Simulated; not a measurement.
U40+, configuration [Ar] 3d10 4s2 4p4 4d10 4f6 5s2 (not the ground configuration). Calculated with a radial shooting solver on a logarithmic mesh with Libxc functionals: scalar-relativistic Kohn-Sham, LDA (Slater exchange, Perdew-Wang correlation), spin-polarised, spherical densities, point nucleus; open shells are filled with parallel spins first (spin-orbit coupling, left out, can overturn this in heavy ions). Some entries of the table are withheld. Estimate them.

| orbital | occ. | eigenvalue (Ry) | <1/r> (bohr^-1) |
|---|---|---|---|
| 1s up | 1 | -8650.124 | 123.0 |
| 1s down | 1 | -8649.931 | 123.0 |
| 2s up | 1 | -1715.713 | 28.97 |
| 2s down | 1 | -1715.551 | 28.97 |
| 2p up | 3 | -1445.615 | 24.15 |
| 2p down | 3 | -1445.418 | 24.16 |
| 3s up | 1 | -521.6218 | 10.72 |
| 3s down | 1 | -520.7620 | 10.73 |
| 3p up | 3 | -446.4729 | 9.366 |
| 3p down | 3 | -445.5668 | 9.377 |
| 3d up | 5 | -381.9618 | 8.690 |
| 3d down | 5 | -381.2194 | 8.700 |
| 4s up | 1 | -211.9368 | 4.908 |
| 4s down | 1 | -210.5626 | 4.897 |
| 4p up | 3 | (1) | 4.378 |
| 4p down | 1 | (2) | 4.365 |
| 4d up | 5 | -160.6798 | 4.036 |
| 4d down | 5 | -159.4137 | 4.022 |
| 4f up | 6 | (3) | 3.763 |
| 4f down | 0 | (4) | 3.755 |
| 5s up | 1 | (5) | 2.640 |
| 5s down | 1 | (6) | 2.627 |

Answer. 
(1) 4p up eigenvalue (Ry): -185.8374
(2) 4p down eigenvalue (Ry): -184.5406
(3) 4f up eigenvalue (Ry): -135.9801
(4) 4f down eigenvalue (Ry): -134.6059
(5) 5s up eigenvalue (Ry): -111.6387
(6) 5s down eigenvalue (Ry): -111.1343

Timing: the calculation behind this took 0.25 s on one thread (processor not recorded).
